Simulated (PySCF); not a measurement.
## Ionisation energy along the 3-electron series

Calculated with PySCF 2.14 and a two-component X2C-1e Hamiltonian (Gaussian nucleus, no Breit or QED terms), each ion in its own even-tempered basis scaled to its charge; GMP2 freezes nothing and drops the highest virtual spinors. Values in eV. NIST values: (m) measured, (s) semi-empirical, (t) theoretical.

| ion | configuration | GHF (screened spin-orbit) | GMP2 (screened spin-orbit) | NIST |
| --- | --- | --- | --- | --- |
| Rn⁸³⁺ | [He] 2s1 | 27948.4 | 27948.7 | 27903.1 ± 0.5 (t) |
| Fr⁸⁴⁺ | [He] 2s1 | 28730.6 | 28730.9 | 28683.4 ± 0.5 (t) |
| Ra⁸⁵⁺ | [He] 2s1 | 29529.1 | 29529.4 | 29479.8 ± 0.5 (t) |

Between Z = 86 and Z = 88 the GMP2 (screened spin-orbit) value grows as Z to the power 2.39.
